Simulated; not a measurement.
The cluster Cr₂C₂⁺. Charge 1, multiplicity 2. Geometry PBE-D4/def2-SVP, that of the neutral singlet.

| atom | x (Å) | y (Å) | z (Å) |
| --- | --- | --- | --- |
| Cr1 | 0.8002 | 0.9101 | 0.2818 |
| Cr2 | 0.7982 | -0.2987 | -0.9065 |
| C3 | -1.0534 | 0.3105 | 0.2653 |
| C4 | -0.5451 | -0.9220 | 0.3594 |

At PBE-D4/def2-TZVP, r2SCAN-D4/def2-TZVP, PBE0-D4/def2-TZVP the charge 1 doublet is spin-contaminated (final ⟨S²⟩ up to 3.14, 0.75 for a pure state). The structure comes from a short search, and lower isomers may exist.

(1) Estimate the α-spin orbital energies around the gap (eV) with PBE-D4/def2-TZVP, r2SCAN-D4/def2-TZVP, PBE0-D4/def2-TZVP.

Results:

(1) 
```json
{"orbital": "HOMO−5", "PBE-D4/def2-TZVP": "-13.55", "r2SCAN-D4/def2-TZVP": "-13.63", "PBE0-D4/def2-TZVP": "-14.66"}
{"orbital": "HOMO−4", "PBE-D4/def2-TZVP": "-12.86", "r2SCAN-D4/def2-TZVP": "-12.93", "PBE0-D4/def2-TZVP": "-14.06"}
{"orbital": "HOMO−3", "PBE-D4/def2-TZVP": "-12.29", "r2SCAN-D4/def2-TZVP": "-12.39", "PBE0-D4/def2-TZVP": "-13.58"}
{"orbital": "HOMO−2", "PBE-D4/def2-TZVP": "-12.10", "r2SCAN-D4/def2-TZVP": "-12.29", "PBE0-D4/def2-TZVP": "-13.34"}
{"orbital": "HOMO−1", "PBE-D4/def2-TZVP": "-11.36", "r2SCAN-D4/def2-TZVP": "-11.52", "PBE0-D4/def2-TZVP": "-12.61"}
{"orbital": "HOMO", "PBE-D4/def2-TZVP": "-10.76", "r2SCAN-D4/def2-TZVP": "-10.94", "PBE0-D4/def2-TZVP": "-12.14"}
{"orbital": "LUMO", "PBE-D4/def2-TZVP": "-9.51", "r2SCAN-D4/def2-TZVP": "-9.05", "PBE0-D4/def2-TZVP": "-8.17"}
{"orbital": "LUMO+1", "PBE-D4/def2-TZVP": "-9.12", "r2SCAN-D4/def2-TZVP": "-8.19", "PBE0-D4/def2-TZVP": "-6.92"}
{"orbital": "LUMO+2", "PBE-D4/def2-TZVP": "-8.74", "r2SCAN-D4/def2-TZVP": "-8.15", "PBE0-D4/def2-TZVP": "-6.48"}
{"orbital": "LUMO+3", "PBE-D4/def2-TZVP": "-8.24", "r2SCAN-D4/def2-TZVP": "-7.57", "PBE0-D4/def2-TZVP": "-6.25"}
{"orbital": "LUMO+4", "PBE-D4/def2-TZVP": "-8.09", "r2SCAN-D4/def2-TZVP": "-7.37", "PBE0-D4/def2-TZVP": "-6.16"}
{"orbital": "LUMO+5", "PBE-D4/def2-TZVP": "-7.61", "r2SCAN-D4/def2-TZVP": "-6.96", "PBE0-D4/def2-TZVP": "-5.55"}
{"orbital": "β HOMO", "PBE-D4/def2-TZVP": "-11.07", "r2SCAN-D4/def2-TZVP": "-11.36", "PBE0-D4/def2-TZVP": "-12.53"}
{"orbital": "β LUMO", "PBE-D4/def2-TZVP": "-10.31", "r2SCAN-D4/def2-TZVP": "-10.03", "PBE0-D4/def2-TZVP": "-9.21"}
```

Wall-clock times with 4 atoms in the input: PBE-D4/def2-TZVP single point, 1.3 s; PBE0-D4/def2-TZVP single point, 1.9 s; r2SCAN-D4/def2-TZVP single point, 2.6 s. They ran on 4 threads of AMD EPYC 9R45. Launch command: `dft run in.yaml --threads 4 --pin off --events-out ev --progress --plain --max-ram 3916MiB`. Each time covers all that its run computed. The hosts were shared, and the program was a development build.
